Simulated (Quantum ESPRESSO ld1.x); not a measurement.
The numbers below are computed, except where a source is named.
Species: U2+. Configuration: [Rn] 5f4. Code: ld1.x of Quantum ESPRESSO 7.5. Model: Dirac Kohn-Sham, PBEsol, spin-unpolarised, spherical densities, point nucleus; open shells fill j = l - 1/2 first.

Normalised radial functions P(r) = r R(r) (large component), r in bohr:

r            6p3/2    5f5/2
0.0005455   0.0004   0.0000
0.00063     0.0005   0.0000
0.0007334   0.0007   0.0000
0.000847    0.0009   0.0000
0.0009861   0.0011   0.0000
0.001139    0.0015   0.0000
0.001326    0.0019   0.0000
0.001531    0.0025   0.0000
0.001782    0.0033   0.0000
0.002058    0.0043   0.0000
0.002396    0.0056   0.0000
0.002768    0.0073   0.0000
0.003222    0.0095   0.0000
0.003721    0.0121   0.0000
0.004332    0.0157   0.0000
0.005003    0.0199   0.0000
0.005824    0.0255   0.0000
0.006726    0.0320   0.0000
0.00783     0.0404   0.0001
0.009043    0.0499   0.0001
0.01053     0.0617   0.0002
0.01216     0.0746   0.0003
0.01415     0.0898   0.0004
0.01635     0.1053   0.0007
0.01903     0.1218   0.0012
0.02198     0.1362   0.0019
0.02558     0.1483   0.0032
0.02955     0.1541   0.0051
0.0344      0.1512   0.0083
0.03972     0.1368   0.0130
0.04625     0.1065   0.0206
0.05341     0.0623   0.0312
0.06218     0.0008   0.0474
0.07181    -0.0665   0.0690
0.08359    -0.1368   0.1000
0.09654    -0.1891   0.1380
0.1124     -0.2123   0.1874
0.1298     -0.1905   0.2414
0.1511     -0.1153   0.3017
0.1745     -0.0022   0.3548
0.2032      0.1355   0.3963
0.2346      0.2463   0.4102
0.2731      0.2989   0.3855
0.3154      0.2591   0.3168
0.3672      0.1192   0.1937
0.4241     -0.0758   0.0345
0.4937     -0.2857  -0.1645
0.5702     -0.4200  -0.3626
0.6638     -0.4350  -0.5571
0.7666     -0.3092  -0.7054
0.8924     -0.0542  -0.8079
1.031       0.2442  -0.8482
1.2         0.5424  -0.8356
1.386       0.7487  -0.7821
1.613       0.8500  -0.6955
1.863       0.8333  -0.5975
2.169       0.7220  -0.4883
2.505       0.5658  -0.3872
2.916       0.3901  -0.2891
3.368       0.2451  -0.2088
3.92        0.1322  -0.1398
4.528       0.0644  -0.0895
5.271       0.0256  -0.0512
6.087       0.0090  -0.0272

6p3/2: eigenvalue -31.797 eV, 4 radial nodes at r = 0.0623, 0.175, 0.402, 0.917 bohr, <r> = 1.91 bohr, 90 % of the charge inside 2.76 bohr. 5f5/2: eigenvalue -13.451 eV, 1 radial node at r = 0.436 bohr, <r> = 1.53 bohr, 90 % of the charge inside 2.53 bohr.

Timing: the run behind this took 0.92 s on one thread (processor not recorded).
